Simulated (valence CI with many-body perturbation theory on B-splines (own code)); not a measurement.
Values are calculated unless marked as measured or tabulated.
**Ts45+: magnetic and hyperfine properties of the levels**

Level of theory: configuration interaction combined with many-body perturbation theory (CI+MBPT): four valence electrons over a frozen Dirac-Fock core [Xe] 4f14, radial functions for each j: 9 s, 9 p, 10 d, 8 f, 5 g, 3 h, 1 i, with the one-electron correlation potential Σ1 (screened to all orders), the two-electron term Σ2, the three-electron term Σ3, Breit, model QED; selected single and double excitations, second order for the rest (own B-spline code, finite nucleus).

The last digits are not significant, and no measured levels were compared; by estimate large intervals hold to a few tenths of a per cent, small ones and those within an open d or f shell to about a per cent. The list stops below the first excitations out of the core. Only levels of the ground parity were solved; by the run's estimate the other parity begins above the list, which can be wrong where configurations are misplaced. The start configuration was taken from a lighter ion of the sequence.

A/g_I is the dipole constant over the nuclear g factor μ/I (μ in nuclear magnetons, uniformly magnetised nucleus), B/Q the quadrupole constant per barn. Both hold the static response of the core; the bare values leave it out. Large factors of s and p1/2 electrons are usually good to 5 to 10 %; those of open d and f shells near neutrality can be off by tens of per cent, and small factors of p3/2, d and f electrons come from cancelling terms and can be off by a factor of two or in sign, in half-filled shells by more. B is blank for J = 1/2, where it vanishes, and for nearly pure S terms. Energies count from the lowest level. Levels with J = 0 are left out.

Levels are named by their leading jj configuration (3d3/2^4 stands for four electrons in 3d with j = 3/2), which in mixed levels can hold well under half, so a name can repeat and another be missing. Letters in brackets count levels of one name in rising energy.

```csv
Level,E (cm⁻¹),g,A/g_I (MHz),A/g_I bare,B/Q (MHz/b),B/Q bare
(5d3/2^3 5d5/2) J=1,397380,1.496,-13100,-6850,7830,6760
(5d3/2^3 5d5/2) J=4,434440,1.053,25100,29000,-4550,-6370
(5d3/2^3 5d5/2) J=2,443380,1.172,14900,19500,40800,37600
(5d3/2^3 5d5/2) J=3,451430,1.092,21900,26200,31200,28000
(5d3/2^2 5d5/2^2) J=2 [a],818120,1.355,-2430,2350,17000,15700
(5d3/2^2 5d5/2^2) J=4 [a],831500,1.135,18200,22600,-18600,-18400
(5d3/2^2 5d5/2^2) J=3 [a],834680,1.200,12100,16600,6080,5370
(5d3/2^2 5d5/2^2) J=5,847320,1.086,21800,25600,25300,22400
(5d3/2^2 5d5/2^2) J=6,858480,1.067,23800,27700,32900,29200
(5d3/2^2 5d5/2^2) J=1,860210,1.025,28200,32400,6790,5920
(5d3/2^2 5d5/2^2) J=3 [b],867010,1.040,26600,30700,4460,4010
(5d3/2^2 5d5/2^2) J=4 [b],873040,1.036,26100,29700,-2840,-1810
(5d3/2^2 5d5/2^2) J=2 [b],875700,1.066,23700,27600,19300,17700
(5d3/2^2 5d5/2^2) J=2 [c],910650,0.959,33700,37300,-7190,-7060
(5d3/2^2 5d5/2^2) J=4 [c],924320,1.171,14900,19500,50100,45700
(5d3/2^2 5d5/2^2) J=2 [d],961170,1.077,23400,27600,-25600,-23000
```

Time and hardware: the run behind this took 2.2 min of wall time on one thread of Arm Neoverse V1. The host was shared with other jobs, which can slow a run.
